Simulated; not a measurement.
The numbers below are computed, except where a source is named.
Neutral radium inside a hard spherical wall (all orbitals vanish at R), configuration held at [Rn] 7s2 and not refilled when levels cross. Code: a radial shooting solver on a logarithmic mesh with Libxc functionals. Model: scalar-relativistic Kohn-Sham, PBE, spin-polarised, spherical densities, finite nucleus; Fermi nuclear charge, rms radius 5.7211 fm. Eigenvalues in eV for spin up, with the zero of energy where the potential of the charges vanishes at infinity; a dash marks a level that is unbound or too diffuse for the functional's potential to be trusted. A positive occupied level is held by the wall or, in an anion where self-interaction has pushed it up, behind a barrier. The pressure on the wall is -dE/dV.

| R (bohr) | E (hartree) | kinetic (hartree) | e(5d) | e(6s) | e(6p) | e(7s) | e(6d, empty) | e(7p, empty) | pressure (GPa) |
|---|---|---|---|---|---|---|---|---|---|
| free | -24962.9489 | 28827.761 | -69.224 | -34.921 | -16.590 | -3.280 | -1.316 | -1.011 | 0 |
| 20 | -24962.9489 | 28827.761 | -69.223 | -34.921 | -16.589 | -3.279 | -1.316 | -1.009 | < 0.0001 |
| 15 | -24962.9488 | 28827.762 | -69.216 | -34.914 | -16.582 | -3.274 | -1.307 | -0.973 | 0.000609 |
| 12 | -24962.9479 | 28827.771 | -69.146 | -34.845 | -16.515 | -3.221 | -1.239 | -0.799 | 0.0147 |
| 8 | -24962.9160 | 28827.966 | -68.202 | -33.929 | -15.642 | -2.308 | -0.336 | 1.083 | 1.02 |
| 7 | -24962.8717 | 28828.181 | -67.467 | -33.228 | -14.990 | -1.356 | 0.444 | 2.817 | 3.18 |
| 5 | -24962.4570 | 28829.980 | -63.708 | -29.895 | -11.924 | 5.460 | 4.932 | 13.779 | 47.8 |
| 3 | -24956.7525 | 28851.812 | -41.831 | -11.295 | 9.433 | 65.242 | 38.003 | 90.200 | 2500 |
| 2.5 | -24948.7439 | 28879.534 | -25.292 | 7.122 | 33.301 | 128.27 | 72.861 | 163.84 | 9460 |
| 2 | -24925.3837 | 28956.829 | 8.102 | 56.630 | 96.713 | 275.72 | 156.92 | 329.57 | 46900 |
| 1.5 | -24838.9356 | 29218.617 | 98.207 | 231.25 | 304.88 | 690.17 | 399.63 | 778.35 | 345000 |

Cost: 11 timed runs behind this took 0.28 to 0.33 s of wall time each (median 0.3 s), on one thread (processor not recorded).
